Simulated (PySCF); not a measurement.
# Polarisability and C₆ of At (astatine, neutral)

[Xe] 4f14 5d10 6s2 6p5, 2P determinant. All numbers are calculated (PySCF 2.14, the spin-free X2C one-electron Hamiltonian (Gaussian nucleus), in x2c-TZVPPall with one added diffuse shell each of s, p, d, f type (12s8p7d4f, 99 functions)). Coupled (time-dependent) response in atomic units; α is the mean over directions.

```json
{"method": "PBE0", "mean α (bohr³)": "39.39", "α xx, yy, zz": "35.74, 41.21, 41.21", "C₆ (like pair)": "489.7", "S(−4)": "288.7"}
```

S(−4) is the Cauchy moment in α(ω) = α(0) + S(−4) ω² + …

Reference α: 42 ± 4 bohr³ (recommended; Schwerdtfeger and Nagle, table of static dipole polarizabilities (2023 update)). Published C₆: 351.0 (Gould and Bucko (2016)).

Spin-orbit coupling is absent.

α(iu) at PBE0:

| u (hartree) | α(iu) (bohr³) |
| --- | --- |
| 0 | 39.39 |
| 0.0500 | 38.68 |
| 0.100 | 36.74 |
| 0.200 | 30.88 |
| 0.300 | 24.84 |
| 0.500 | 16.10 |
| 0.750 | 10.23 |
| 1.00 | 7.146 |
| 1.50 | 4.196 |
| 2.00 | 2.848 |
| 3.00 | 1.617 |
| 5.00 | 0.7479 |

A single London oscillator, α(iu) = α/(1 + u²/ω²), gives C₆ = (3/4) ω α². Matching the computed C₆ needs ω = 4 × 489.7 / (3 × 39.39²) = 0.421 hartree.

The components differ because the open shell of this determinant is not spherical; for a pure term their mean is the scalar polarisability.

Spin-orbit coupling, absent here, splits the open shell strongly.
